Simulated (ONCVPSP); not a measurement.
**Pseudopotential generation for palladium: ONCV, LDA (Perdew-Wang 92), scalar-relativistic.**

The input file (ONCVPSP 4.0.1):

```
# ATOM AND REFERENCE CONFIGURATION
# atsym  z   nc   nv     iexc    psfile
  Pd 46.00    8    1  -001012      upf
#
#   n    l    f
    1    0    2.00
    2    0    2.00
    2    1    6.00
    3    0    2.00
    3    1    6.00
    3    2   10.00
    4    0    2.00
    4    1    6.00
    4    2    8.00
#
# PSEUDOPOTENTIAL AND OPTIMIZATION
# lmax
    2
#
#   l,   rc,      ep,       ncon, nbas, qcut
    0    1.30    0.11    4    7    6.20
    1    1.40    0.23    3    6    5.50
    2    1.25    0.00    4    7    7.00
#
# LOCAL POTENTIAL
# lloc, lpopt,  rc(5),   dvloc0
    4    5    0.90    0.00
#
# VANDERBILT-KLEINMAN-BYLANDER PROJECTORs
# l, nproj, debl
    0    3    1.20
    1    1    3.90
    2    2    1.30
#
# MODEL CORE CHARGE
# icmod, fcfact, rcfact
    1    0.35    0.00
#
# LOG DERIVATIVE ANALYSIS
# epsh1, epsh2, depsh
   -3.00    5.00    0.02
#
# OUTPUT GRID
# rlmax, drl
    6.00    0.01
#
# TEST CONFIGURATIONS
# ncnf
    4
# nvcnf
#   n    l    f
    1
    4    2   10.00
#
    1
    4    2    9.00
#
    1
    4    2    7.00
#
    2
    4    2    8.00
    5    0    1.00
#
```

Command:

```bash
oncvpsp.x < Pd.dat > Pd.out
```

Output (shortened: citation, most of the input echo, consistency checks and plot data are left out):

```
ONCVPSP  (Optimized Norm-Conservinng Vanderbilt PSeudopotential)
scalar-relativistic version 4.0.1

#   n    l    f        energy (Ha)
    1    0    2.00    -8.8790661E+02
    2    0    2.00    -1.3047109E+02
    2    1    6.00    -1.1714959E+02
    3    0    2.00    -2.4272193E+01
    3    1    6.00    -1.9893537E+01
    3    2   10.00    -1.2916734E+01
    4    0    2.00    -4.0626611E+00
    4    1    6.00    -2.8014357E+00
    4    2    8.00    -1.0134909E+00

Reference configufation results
  iterations    20
  all-electron total energy (Ha)   -5.04001317D+03

Begin loop to  construct optimized pseudo wave functions
and semi-local pseudopoentials for all angular momenta

   Wellstate for l =  0  n =  6
     eigenvalue =   0.1100
     asymptotic potential =   0.6100
     half-point radius =  3.9743

   Wellstate for l =  0  n =  7
     eigenvalue =   1.3100
     asymptotic potential =   1.8100
     half-point radius =  3.9852

   Wellstate for l =  0  n =  7
     eigenvalue =   2.5100
     asymptotic potential =   3.0100
     half-point radius =  3.0711

Calculating optimized projector #   1

 for l=   0

    Fraction of norm inside rc  0.028136
    Optimizing pswf for qcut=   6.20 a_B^-1,  ecut=  19.22 Ha

optimize: ERROR ps0norm > uunorm, code will stop
```

The run stopped because the continuity conditions at rc already need more norm inside rc than the all-electron wave has, so norm conservation cannot be met.

The run took about 0.26 s on one core of a shared server CPU.
